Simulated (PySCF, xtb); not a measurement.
trans-1,3,3,3-tetrafluoropropene (C3H2F4), SMILES C(/C(F)(F)F)=C\F.

GFN2-xTB (xtb 6.7.1) at its own geometry gives an orbital gap of 5.21 eV and a dipole moment of 1.52 D.

Geometry: B3LYP-D3(BJ)/def2-SVP.

### Question
What does PBE/def2-TZVP (PySCF) give? (An estimate is asked for; the answer gives what the named calculation found.)

### Answer
gap 5.46 eV (levels -7.21 and -1.75 eV), dipole 1.18 D.
